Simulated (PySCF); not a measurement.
C9H9N.
SMILES with atom numbers: `[CH:1]#[C:2]/[C:3]([C:4]#[N:5])=[CH:6]\[CH2:7][C:8](=[CH2:9])[CH3:10]` (hydrogens: H11 on C1; H12 on C6; H13, H14 on C7; H15, H16 on C9; H17, H18, H19 on C10)

The same species was optimised twice, with GFN2-xTB and with PBE0-D3(BJ)/def2-SVP (PySCF), and the same property calculations (PySCF, gas phase) were run on both structures.

| coordinate | GFN2-xTB | PBE0-D3(BJ)/def2-SVP | change |
| --- | --- | --- | --- |
| C3–C4 (Å) | 1.418 | 1.438 | +0.020 |
| C8=C9 (Å) | 1.322 | 1.337 | +0.015 |
| C4≡N5 (Å) | 1.146 | 1.159 | +0.013 |
| C1≡C2 (Å) | 1.200 | 1.212 | +0.012 |
| C2–C3 (Å) | 1.418 | 1.430 | +0.012 |
| C3=C6 (Å) | 1.344 | 1.355 | +0.011 |
| C7–C8 (Å) | 1.513 | 1.516 | +0.003 |
| C8–C10 (Å) | 1.496 | 1.498 | +0.002 |
| C6–C7 (Å) | 1.490 | 1.490 | 0.000 |
| C6–C7–C8 (°) | 109.0 | 111.4 | +2.4 |
| C2–C3–C4 (°) | 114.7 | 116.7 | +2.0 |
| C4–C3–C6 (°) | 121.0 | 119.7 | -1.3 |
| C1–C2–C3 (°) | 178.2 | 179.2 | +1.0 |
| C7–C8–C10 (°) | 114.9 | 115.9 | +1.0 |
| C3–C6–C7 (°) | 124.2 | 125.2 | +1.0 |
| C7–C8–C9 (°) | 121.8 | 121.1 | -0.7 |
| C2–C3–C6 (°) | 124.3 | 123.6 | -0.7 |
| C3–C6–C7–C8 (°) | 111 | 111 | 0 |
| C6–C7–C8–C9 (°) | 100 | 112 | +12 |

Rotational constants: A = 2106, B = 791.0, C = 659.3 MHz (GFN2-xTB) against A = 2086, B = 765.5, C = 646.6 MHz (PBE0-D3(BJ)/def2-SVP). Point groups within 0.08 Å: C1 and C1.

On the GFN2-xTB structure: HOMO (eV) -7.53 [PBE0/pcSseg-1]; LUMO (eV) -2.01 [PBE0/pcSseg-1]; dipole (D) 4.57 [PBE0/pcSseg-1]; GIAO shielding of C1 (ppm) 91.5 [PBE0/pcSseg-1]; GIAO shielding of C2 (ppm) 106.0 [PBE0/pcSseg-1]; GIAO shielding of C3 (ppm) 85.0 [PBE0/pcSseg-1]; GIAO shielding of C4 (ppm) 66.0 [PBE0/pcSseg-1]; GIAO shielding of N5 (ppm) -45.9 [PBE0/pcSseg-1]; GIAO shielding of C6 (ppm) 17.1 [PBE0/pcSseg-1]; GIAO shielding of C7 (ppm) 141.3 [PBE0/pcSseg-1]; GIAO shielding of C8 (ppm) 36.8 [PBE0/pcSseg-1].

Problem. What do these properties become on the PBE0-D3(BJ)/def2-SVP structure?

Solution. 
```tsv
property	level	on GFN2-xTB	on PBE0-D3(BJ)/def2-SVP	change
HOMO (eV)	PBE0/pcSseg-1	-7.53	-7.55	-0.02
LUMO (eV)	PBE0/pcSseg-1	-2.01	-2.07	-0.06
dipole (D)	PBE0/pcSseg-1	4.57	4.55	-0.02
energy, GFN2-xTB geometry as zero (kcal/mol)	PBE0/pcSseg-1	0.0	-0.8	-0.8
GIAO shielding of C1 (ppm)	PBE0/pcSseg-1	91.5	89.4	-2.1
GIAO shielding of C2 (ppm)	PBE0/pcSseg-1	106.0	106.0	0.0
GIAO shielding of C3 (ppm)	PBE0/pcSseg-1	85.0	80.0	-5.0
GIAO shielding of C4 (ppm)	PBE0/pcSseg-1	66.0	63.7	-2.3
GIAO shielding of N5 (ppm)	PBE0/pcSseg-1	-45.9	-51.2	-5.3
GIAO shielding of C6 (ppm)	PBE0/pcSseg-1	17.1	13.3	-3.8
GIAO shielding of C7 (ppm)	PBE0/pcSseg-1	141.3	140.0	-1.3
GIAO shielding of C8 (ppm)	PBE0/pcSseg-1	36.8	34.2	-2.6
```

The heavy atoms differ by 0.107 Å rms after alignment. Among bonds between heavy atoms C3–C4 changes most (+0.020 Å). Changes are differences of the printed values. Neither structure is proved a minimum here.

Shape of the structure used: `[CH:1]#[C:2]/[C:3]([C:4]#[N:5])=[CH:6]\[CH2:7][C:8](=[CH2:9])[CH3:10]`: C3–C6–C7–C8 111°, C6–C7–C8–C9 112°.

Wall time of the runs with 19 atoms in the input: PBE0/pcSseg-1 NMR shielding (2 runs), 36 to 41 s each; PBE0-D3(BJ)/def2-SVP geometry optimisation, 3 min. They ran on one thread (processor not recorded). This isn't a like-for-like benchmark.
